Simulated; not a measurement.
A set of 12 reactions (ligand exchange), with CCSD(T)/CBS values in kJ/mol:

```json
{"reaction": "`FB(F)N[SiH3]` + CH₃NH₂ → `CNB(F)F` + `N[SiH3]`", "ΔE": "-6.5"}
{"reaction": "`[OH][SnH2][SH]` + H–F → `[F][SnH2][SH]` + H₂O", "ΔE": "-34.0"}
{"reaction": "`FBS` + `OCF` → `FBOCF` + H₂S", "ΔE": "-59.5"}
{"reaction": "`BCC1CO1` + CH₃OH → `BOC` + `CC1CO1`", "ΔE": "-151.2"}
{"reaction": "`[F][In]([F])[O][SiH3]` + `CC(=N)Cl` → `C/C(Cl)=N\\[SiH3]` + `[OH][In]([F])[F]`", "ΔE": "66.7"}
{"reaction": "`[F][Zn][BH][SiH3]` + `N[SiH2]F` → `F[SiH2]N[SiH3]` + `[BH2][Zn][F]`", "ΔE": "-60.1"}
{"reaction": "`FBS` + `C=C(N)[SiH3]` → `C=C([SiH3])NBF` + H₂S", "ΔE": "-57.7"}
{"reaction": "`[SiH3]N[AsH2]` + `[SiH3]P` → `[SiH3]P[SiH3]` + `N[AsH2]`", "ΔE": "26.9"}
{"reaction": "`C=[C]([AlH2])[GeH3]` + `O[SiH](F)S` → `O[SiH](F)[S][GeH3]` + `C=[CH][AlH2]`", "ΔE": "-55.4"}
{"reaction": "`C[CH2][InH2]` + `N[SiH2]N` → `N[SiH2][NH][InH2]` + `CC`", "ΔE": "-95.8"}
{"reaction": "`BB1C=C1` + `N[SiH]([SiH3])S` → `BN[SiH]([SiH3])S` + `B1C=C1`", "ΔE": "-136.8"}
{"reaction": "`[SiH3][Se][GaH][Cl]` + HBr → `[Cl][GaH][Br]` + `[SiH3][SeH]`", "ΔE": "-14.0"}
```

Program: an electronic-structure code. Geometries: PBE0-D4/def2-TZVP. ΔE: electronic, gas phase. CCSD(T)/CBS is the MP2 limit (def2-TZVPP, def2-QZVPP) plus CCSD(T) − MP2 in def2-TZVPP, frozen cores. This one scheme is used for every species. DFT in def2-TZVPP. B3LYP here is the variant with VWN-RPA as its local correlation; programs differ in this. Elements past krypton have def2 core potentials. For As, Br, Ga, Ge, In, Se, Sn outer-core shells are correlated without core-valence functions, which leaves a few kJ/mol of doubt a bond. Scalar relativity is left out up to krypton. Each species was taken in one conformer, which may not be the lowest. Close contacts that the SMILES don't draw, and that count in the energies: In···N 2.39 Å in `N[SiH2][NH][InH2]`.

Q: Give the mean, mean absolute and largest difference (level minus CCSD(T)/CBS, kJ/mol) for: PBE-D4, r2SCAN-D4, PBE0-D4, ωB97X-V, PBE, PBE0, B3LYP, HF/def2-TZVPP, MP2/def2-TZVPP, CCSD/def2-TZVPP, CCSD(T)/def2-TZVPP, HF/def2-QZVPP, MP2/def2-QZVPP, SCS-MP2/def2-QZVPP. (An estimate is asked.)

A: Computed: 
| level | mean | mean absolute | largest |
| --- | --- | --- | --- |
| PBE-D4 | 2.1 | 9.0 | 19.5 |
| r2SCAN-D4 | 0.0 | 5.4 | 7.8 |
| PBE0-D4 | 1.0 | 6.5 | 12.3 |
| ωB97X-V | -0.6 | 3.0 | 7.8 |
| PBE | 2.9 | 10.2 | 21.6 |
| PBE0 | 1.7 | 7.4 | 14.9 |
| B3LYP | 0.1 | 6.3 | 19.7 |
| HF/def2-TZVPP | -2.2 | 10.3 | -21.2 |
| MP2/def2-TZVPP | -0.6 | 2.8 | -8.0 |
| CCSD/def2-TZVPP | 0.1 | 2.9 | 6.8 |
| CCSD(T)/def2-TZVPP | 0.1 | 2.0 | 3.9 |
| HF/def2-QZVPP | -2.4 | 11.1 | -21.4 |
| MP2/def2-QZVPP | -0.7 | 2.4 | -8.4 |
| SCS-MP2/def2-QZVPP | -1.0 | 2.8 | -10.6 |

The largest T1 diagnostic in the set is 0.018, for `[OH][In]([F])[F]` (customary mark 0.02).

CCSD(T)/CBS is a level of theory with its own doubt, and the functionals carry their triple-zeta basis error, so these figures describe this set and don't rank the functionals.

Wall times of runs on species here (2 to 13 atoms): PBE-D4/def2-TZVPP single point (46 runs), 0.2 to 4.6 s each on 2 to 4 threads; r2SCAN-D4/def2-TZVPP single point (46 runs), 0.45 to 10 s each on 2 to 4 threads; wB97X-V/def2-TZVPP single point (46 runs), 0.4 to 17 s each on 2 to 4 threads; MP2/def2-QZVPP single point (31 runs), 4.3 to 38 s each on 2 to 4 threads, plus one NVIDIA H100 GPU for one of the runs; PBE0-D4/def2-TZVP relaxation (46 runs), 0.6 to 64 s each on 2 to 4 threads, plus one NVIDIA H100 GPU for 2 of the runs; PBE0-D4/def2-TZVP vibrational analysis (42 runs), 0.8 s to 4.5 min each on 2 to 4 threads, plus one NVIDIA H100 GPU for 2 of the runs. They ran on various AMD EPYC, Arm Neoverse and Intel Xeon processors (where recorded). Some hosts and some GPUs were shared, and the program was a development build.
